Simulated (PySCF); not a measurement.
The aim was a calculation of isobutene (C₄H₈), singlet, geometry from GFN2-xTB with PBE/def2-SV(P) (PySCF).

Here is a job for PySCF.
```python
from pyscf import gto, scf, dft

mol = gto.Mole()
mol.atom = '''
C    -0.00358310   -0.00726810    1.44953113
C    -0.00031404   -0.00063701    0.12704302
H    -0.00279626    0.90390212    2.02374365
H    -0.00718605   -0.92415062    2.01456675
H    -0.00718605   -0.92415062    2.01456675
C     0.00471228    1.26727735   -0.67219236
H     0.00522655    2.14004904   -0.02485143
H     0.88583506    1.30548006   -1.31233657
H    -0.87305594    1.30972549   -1.31666310
C    -0.00135772   -1.26047284   -0.68488177
H    -0.00505058   -2.13969210   -0.04633590
H    -0.87930414   -1.29223249   -1.32972503
H     0.87958687   -1.29647792   -1.32539850
'''
mol.basis = 'def2-sv(p)'
mol.verbose = 4
mol.build()

mf = dft.RKS(mol)
mf.xc = 'pbe'
mf.kernel()
mf.analyze()
```

The log (banner, timings and long lists left out):

```
Traceback (most recent call last):
  File "input.py", line 21, in <module>
  File "site-packages/pyscf/gto/mole.py", line 2604, in build
  File "site-packages/pyscf/gto/mole.py", line 2392, in nelec
RuntimeError: Electron number 33 and spin 0 are not consistent
Note mol.spin = 2S = Nalpha - Nbeta, not 2S+1
```

What went wrong, and how is it mended?

The line of atom 4 was pasted twice. The program stops before any SCF cycle: `RuntimeError: Electron number 33 and spin 0 are not consistent`. Mend: delete the second copy.
```diff
-H    -0.00718605   -0.92415062    2.01456675
```
The mended run converges to -156.85734 Eh.
